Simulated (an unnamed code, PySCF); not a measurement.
Breaking the Al1–H4 bond in Al2Br2H4 (SMILES [AlH2][Br].[AlH2][Br]) (multiplicity 1 held, fragments rigid). Energies count from the point at 1.566 Å.
Geometry at that point (charge 0, multiplicity 1):
```xyz
8

Al     1.71223     0.01316    -0.00901
Al    -1.71221    -0.01328    -0.01236
Br    -0.01388     1.79799    -0.00539
H      2.41859     0.02667     1.38890
H      2.39371     0.01028    -1.41938
Br     0.01387    -1.79793     0.01534
H     -2.42142    -0.01070     1.38417
H     -2.39081    -0.02666    -1.42406
```

Restricted levels (R-, RO-) in cc, def2 and unpolarised 6-31G sets keep to the state of the molecule at rest. U- levels take the lowest unrestricted solution at each point, which mixes spins at long bonds. Levels need not reach the same state.

Rows in LANL2DZ carry no dispersion term and start afresh at each structure. LANL2DZ brings its own core potentials from Na on.

Codes used: unnamed code (Gaussian basis) for Hartree–Fock, density functionals and correlated methods; PySCF for LANL2DZ rows. Each number belongs to the level named beside it.

Energies in eV.

```
R (Å)  U-HF/LANL2DZ  U-PBE/def2-TZVPP  R-r2SCAN/def2-TZVPP  U-B3LYP/def2-TZVPP  U-wB97X-V/def2-TZVPP
-----  ------------  ----------------  -------------------  ------------------  --------------------
1.253          1.19              1.16                 1.12                1.09                  1.12
1.410          0.25              0.25                 0.23                0.21                  0.22
1.566          0.00              0.00                 0.00                0.00                  0.00
1.723          0.13              0.10                 0.13                0.14                  0.14
1.880          0.48              0.39                 0.45                0.46                  0.47
2.115          1.19              0.97                 1.07                1.09                  1.13
2.349          1.91              1.58                 1.72                1.74                  1.83
2.741          2.51              2.50                 2.70                2.72                  2.93
3.133          2.72              3.14                 3.48                3.31                  3.55
3.602          2.80              3.45                 4.15                3.62                  3.81
4.229          2.83              3.56                 4.70                3.75                  3.89
5.012          2.84              3.58                 5.06                3.79                  3.91
```

Doubts at one or more of the structures used: a spin-contaminated determinant (U-HF/LANL2DZ, U-PBE/def2-TZVPP, U-B3LYP/def2-TZVPP, U-wB97X-V/def2-TZVPP); a restricted determinant that unrestricted orbitals would lower (R-r2SCAN/def2-TZVPP).

The unnamed code is a quantum-chemistry and plane-wave program.
